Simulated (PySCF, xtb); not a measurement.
CH8ClNSi2, SMILES C[Si@@H](Cl)N[SiH3]. The values are those of a single conformer.

Harmonic wavenumbers (cm⁻¹) from GFN2-xTB run with xtb 6.7.1 at its own minimum, in rising order: 35, 61, 110, 114, 152, 200, 251, 271, 478, 576, 580, 641, 655, 703, 757, 778, 793, 815, 830, 838, 991, 1200, 1376, 1478, 1481, 2217, 2229, 2249, 2268, 3033, 3043, 3052, 3476.

Question: What does PBE-D3(BJ)/def2-SVP in PySCF 2.14.0 give at its own minimum? (The exact figures need the calculation; the answer reports its results.)

Answer: 33, 60, 134, 156, 193, 236, 308, 398, 490, 590, 640, 686, 689, 738, 784, 848, 864, 894, 912, 926, 967, 1160, 1220, 1376, 1380, 2147, 2158, 2185, 2188, 2983, 3087, 3090, 3491. Paired by order, the mean absolute difference is 55 cm⁻¹ and the zero-point energies are 53.9 and 54.3 kcal/mol.
